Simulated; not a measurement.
Species: Ac+. Configuration: [Rn] 7s1 7p1 (not the ground configuration).

Method: Dirac Kohn-Sham, LDA (Slater exchange, Perdew-Wang correlation), spin-unpolarised, spherical densities, finite nucleus; open shells fill j = l - 1/2 first; Fermi nuclear charge, rms radius 5.6697 fm; computed with a radial shooting solver on a logarithmic mesh with Libxc functionals.

Energy parts (Ry):
total: -51520.0507
kinetic: 61951.8257
electron-nucleus: -131918.0929
Hartree: 19319.9377
exchange-correlation: -873.7212

Orbitals (lengths in bohr, moments of r in powers of bohr; <r^-3> diverges for s and p1/2; r(max) is where P^2 peaks):
\begin{tabular}{lrrrrrr}
orbital & occ. & eigenvalue (Ry) & r(max) & <r^2> & <r^-3> & small-component weight \\ \hline
1s1/2 & 2 & -7841.232 & 0.008624 & 0.0002878 & - & 1.18e-01 \\
2s1/2 & 2 & -1446.770 & 0.05108 & 0.004262 & - & 2.76e-02 \\
2p1/2 & 2 & -1395.143 & 0.03672 & 0.002953 & - & 2.77e-02 \\
2p3/2 & 4 & -1156.561 & 0.04528 & 0.004122 & 31310 & 2.38e-02 \\
3s1/2 & 2 & -361.1333 & 0.1440 & 0.02756 & - & 9.41e-03 \\
3p1/2 & 2 & -337.3610 & 0.1334 & 0.02481 & - & 9.38e-03 \\
3p3/2 & 4 & -282.8957 & 0.1505 & 0.03100 & 7651 & 8.21e-03 \\
3d3/2 & 4 & -244.1905 & 0.1160 & 0.02336 & 1357 & 8.10e-03 \\
3d5/2 & 6 & -232.9422 & 0.1206 & 0.02501 & 1064 & 7.80e-03 \\
4s1/2 & 2 & -90.08332 & 0.3211 & 0.1290 & - & 3.37e-03 \\
4p1/2 & 2 & -79.43766 & 0.3172 & 0.1291 & - & 3.27e-03 \\
4p3/2 & 4 & -65.46636 & 0.3510 & 0.1578 & 1978 & 2.82e-03 \\
4d3/2 & 4 & -48.21247 & 0.3394 & 0.1589 & 326.5 & 2.61e-03 \\
4d5/2 & 6 & -45.62109 & 0.3492 & 0.1682 & 249.3 & 2.50e-03 \\
4f5/2 & 6 & -22.98616 & 0.2995 & 0.1666 & 59.85 & 2.16e-03 \\
4f7/2 & 8 & -22.33338 & 0.3039 & 0.1714 & 56.24 & 2.11e-03 \\
5s1/2 & 2 & -19.80330 & 0.6748 & 0.5714 & - & 1.04e-03 \\
5p1/2 & 2 & -15.77686 & 0.6970 & 0.6276 & - & 9.51e-04 \\
5p3/2 & 4 & -12.62068 & 0.7698 & 0.7703 & 444.6 & 7.99e-04 \\
5d3/2 & 4 & -6.72913 & 0.8442 & 1.016 & 58.53 & 6.13e-04 \\
5d5/2 & 6 & -6.27288 & 0.8691 & 1.081 & 44.05 & 5.80e-04 \\
6s1/2 & 2 & -3.56582 & 1.462 & 2.844 & - & 2.46e-04 \\
6p1/2 & 2 & -2.43789 & 1.606 & 3.607 & - & 1.94e-04 \\
6p3/2 & 4 & -1.92745 & 1.799 & 4.587 & 69.94 & 1.54e-04 \\
6d3/2 & 0 & -0.68589 & 2.465 & 10.32 & 4.972 & 6.87e-05 \\
6d5/2 & 0 & -0.64786 & 2.562 & 11.15 & 3.649 & 6.34e-05 \\
7s1/2 & 1 & -0.73142 & 3.505 & 16.83 & - & 4.36e-05 \\
7p1/2 & 1 & -0.49856 & 4.183 & 24.15 & - & 3.04e-05 \\
7p3/2 & 0 & -0.43020 & 4.670 & 29.47 & 9.721 & 2.56e-05 \\
\end{tabular}

The highest occupied level is 7p1/2 at -6.783 eV. The configuration is held as typed, so some empty levels lie below it. Summed over all electrons, <r^2> = 93.93 bohr^2, which gives a Langevin (diamagnetic) susceptibility term of -74.4 x 10^-6 cm^3/mol.

The run behind this took 0.19 s on one thread (processor not recorded).
